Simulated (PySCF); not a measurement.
These are TPSSh-D3(BJ)/def2-TZVP // PBE-D3(BJ)/def2-SVP run with PySCF values and carry that method's errors. All species are isolated molecules in the gas phase. One relaxed conformer stands for a flexible species; it need not be the lowest. 

Reference species: [Zn(N(CH3)2)2] (neutral, multiplicity 1).

The charge on the central atom (meta-Löwdin) comes out as 1.12 e and the charge on the central atom (Mulliken) is 0.16 e. The HOMO–LUMO gap is 4.46 eV.

Changed species: [Zn(SH)2] (2 of 2 N(CH3)2 replaced by SH; the reference has 0 of 2 N(CH3)2 replaced by SH).

Problem. What does the change do to the charge on the central atom (meta-Löwdin), charge on the central atom (Mulliken) and HOMO–LUMO gap?

Solution. the charge on the central atom (meta-Löwdin) decreases by 0.03 e, to 1.09 e; the charge on the central atom (Mulliken) increases by 0.23 e, to 0.39 e; the HOMO–LUMO gap rises by 1.00 eV, to 5.46 eV.
